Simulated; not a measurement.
Compare A (`COC(=O)C1CCC1`) with its isomer B (`C/C=C/C(=O)OCC`).

Isolated molecules relaxed with PBE0-D4/def2-TZVP; ΔE leaves out vibrations. CCSD(T)/CBS adds triple-zeta CCSD(T) − MP2 to the extrapolated MP2 energy (def2 sets, frozen cores). DFT in def2-TZVPP. B3LYP here is the variant with VWN-RPA as its local correlation; programs differ in this. Each species was taken in one conformer, which may not be the lowest.

Which isomer does CCSD(T)/CBS put lower? Give the gap. (An estimate is asked.)

Computed: B, by 35.9 kJ/mol.

Give E(B) − E(A) in kJ/mol with ωB97M-V, CCSD/def2-TZVPP, B3LYP, CCSD(T)/def2-SVP, PBE-D4, HF/def2-TZVPP, B2PLYP. (An estimate is asked.)

The program gave: ωB97M-V -31.3, CCSD/def2-TZVPP -33.2, B3LYP -55.7, CCSD(T)/def2-SVP -32.9, PBE-D4 -35.8, HF/def2-TZVPP -54.5, B2PLYP -46.8. None reverses the order clearly.

Largest T1 diagnostic: 0.014.

From BLYP to BHLYP (50 % exact exchange), in def2-TZVPP and without D4, E(B) − E(A) moves by +17.1 kJ/mol. Leaving LDA and LC-ωPBE aside and taking each functional with its dispersion term where it has one, the values, not all of them listed here, spread over 37.6 kJ/mol, from BLYP-D4 to PBE-QIDH. LDA lies +16.3 kJ/mol from PBE without D4.

Wall times of runs on species here (18 atoms): CCSD(T)/def2-SVP single point (2 runs), 2.5 to 4.5 s each; PBE0-D4/def2-TZVP relaxation (2 runs), 22 to 34 s each. They ran on one NVIDIA H100 GPU, with 2 threads of AMD EPYC 7R13. The hosts and some GPUs were shared with other jobs. The program was a development build.
